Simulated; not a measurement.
Method: frozen-core CCSD(T)/cc-pVTZ // PBE0-D3(BJ)/def2-SVP.

Input:
```yaml
crystal:
  periodic: [false, false, false]
  atoms:
    - { symbol: C, position_ang: [-1.421117, -0.202126, 0.031343] }
    - { symbol: Si, position_ang: [-0.197086, 1.215124, -0.32697] }
    - { symbol: C, position_ang: [1.408607, 0.277736, 0.094733] }
    - { symbol: H, position_ang: [-1.05534, -1.201881, -0.258635] }
    - { symbol: H, position_ang: [-1.534501, -0.220635, 1.134603] }
    - { symbol: H, position_ang: [-2.423692, -0.038333, -0.391083] }
    - { symbol: H, position_ang: [2.277465, 0.934915, 0.248286] }
    - { symbol: H, position_ang: [1.62798, -0.343506, -0.797664] }
    - { symbol: H, position_ang: [1.317686, -0.421292, 0.943461] }
basis:
  gaussian: { orbitals: cc-pVTZ }
correlation:
  method: ccsd_t
```

Output:

```
WARN dft: RAYON_NUM_THREADS=6 ignored (pool sized by the plan → 6); use --threads N
Functional definition: HF
993 factors; integrals over basis functions are off by at most 1.3e-3 eV
mean field evaluation 1: about -10014.7971 eV, gradient 3.4e1 eV
mean field evaluation 2: about -10014.8001 eV, gradient 3.4e1 eV
mean field evaluation 4: about -10017.8838 eV, gradient 2.9e0 eV
mean field evaluation 8: about -10017.9340 eV, gradient 1.0e-1 eV
mean field evaluation 16: about -10017.9306 eV, gradient 4.3e-1 eV
mean field -10017.93411621 eV, -368.1522883710 hartree, gradient 8.0e-6 eV, S^2 0.000000; 0 other end points of the search recorded, 0 dependent functions left out; unrestricted orbitals would lower it
7 core orbitals not correlated
reference -10017.93411621 eV, -368.1522883710 hartree; 9, 9 occupied and 162, 162 virtual orbitals, 993 factors
second order -12.63869753 eV of doubles, -0.00000000 eV of singles
cycle   1  -13.39800509 eV  change   -7.6e-1 eV  update   8.2e-2
cycle   2  -13.78618491 eV  change   -3.9e-1 eV  update   2.9e-2
cycle   3  -13.84043078 eV  change   -5.4e-2 eV  update   1.2e-2
cycle   4  -13.83548270 eV  change    4.9e-3 eV  update   4.4e-3
cycle   5  -13.83551008 eV  change   -2.7e-5 eV  update   1.5e-3
cycle   6  -13.83533489 eV  change    1.8e-4 eV  update   5.5e-4
cycle   7  -13.83535134 eV  change   -1.6e-5 eV  update   1.5e-4
cycle   8  -13.83541665 eV  change   -6.5e-5 eV  update   4.8e-5
cycle   9  -13.83541341 eV  change    3.2e-6 eV  update   1.4e-5
perturbative correction -0.54484816 eV, -0.0200228006 hartree
Total energy: -10032.31437778 eV, -368.6807532364 hartree
```

Cost: roughly 50 core-seconds.
